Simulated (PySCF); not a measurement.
**AtI₃: breathing scan**

All numbers come from PBE0 in PySCF with At def2-SVP with ECP60, I def2-SVP with ECP28; scalar-relativistic core potentials, no spin–orbit coupling; density-fitted integrals.

Rigid scan from the singlet minimum (At–I 2.914 Å (×3); I–At–I 120.0° (×3)). Coordinate: all bonds to the central atom scaled together. Energies in kJ/mol from the minimum.

**Question.** Predict the curve at 0.88, 0.92, 0.96, 1.00, 1.04, 1.08, 1.14, 1.22, 1.35.

**Answer.** 
```tsv
scale of all bonds to the centre	E (kJ/mol)
0.88	222.4
0.92	83.7
0.96	17.9
1.00	0.0
1.04	12.9
1.08	44.8
1.14	110.8
1.22	208.7
1.35	352.0
```

At long bonds a restricted determinant can lie too high, and another spin state can fall below this curve.

No spin–orbit coupling is included, which matters more the heavier the element.

The scan took 20 s on 2 threads of a shared Arm Neoverse V2 host; the process peaked at 1.1 GiB.
